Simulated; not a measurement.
Neutral zirconium, configuration [Ar] 3d10 4s2 4p4 4d2 5s2 5p2 (not the ground configuration).

Calculated with a radial shooting solver on a logarithmic mesh with Libxc functionals: Dirac Kohn-Sham, PBE, spin-unpolarised, spherical densities, finite nucleus; open shells fill j = l - 1/2 first; Fermi nuclear charge, rms radius 4.2694 fm.

Energy parts (Ry):
total: -7192.73874
kinetic: 7433.37746
electron-nucleus: -17322.80736
Hartree: 2923.60174
exchange-correlation: -226.91058

Orbitals (lengths in bohr, moments of r in powers of bohr; <r^-3> diverges for s and p1/2; r(max) is where P^2 peaks; r(90%) holds 90 % of the orbital's charge):
orbital  occ.  eigenvalue (Ry)     <r^2>  r(90%)   r(max)  <r^-3>  small-component weight
1s1/2       2        -1310.706  0.001853  0.0664  0.02414       -                2.12e-02
2s1/2       2        -182.5457   0.03110   0.251   0.1371       -                4.31e-03
2p1/2       2        -167.2060   0.02360   0.227   0.1070       -                4.31e-03
2p3/2       4        -160.8939   0.02498   0.233   0.1106    2035                4.18e-03
3s1/2       2        -30.82886    0.2407   0.678   0.4083       -                1.12e-03
3p1/2       2        -25.11538    0.2410   0.689   0.3962       -                1.07e-03
3p3/2       4        -24.10941    0.2520   0.704   0.4053   328.3                1.03e-03
3d3/2       4        -14.03562    0.2445   0.723   0.3457   46.56                9.18e-04
3d5/2       6        -13.85162    0.2482   0.728   0.3484   44.59                9.08e-04
4s1/2       2         -4.85764     1.584    1.72    1.066       -                2.49e-04
4p1/2       2         -3.27030     1.913    1.91    1.140       -                2.11e-04
4p3/2       2         -3.12651     1.993    1.95    1.163   47.14                2.04e-04
4d3/2       2         -0.82422     3.858    2.82    1.436   3.914                1.17e-04
4d5/2       0         -0.80911     3.918    2.84    1.445   3.741                1.15e-04
5s1/2       2         -0.55434     11.42    4.63    2.787       -                4.24e-05
5p1/2       2         -0.25188     18.06    5.92    3.347       -                2.74e-05
5p3/2       0         -0.23767     18.93    6.07    3.420   4.640                2.62e-05

The highest occupied level is 5p1/2 at -3.427 eV. The configuration is held as typed, so some empty levels lie below it. The electron density at the nucleus is 7.478e+04 e/bohr^3. The density falls to 0.001 e/bohr^3 at r = 5.37 bohr.

Run time: the calculation behind this took 0.12 s of wall time on one thread (processor not recorded).
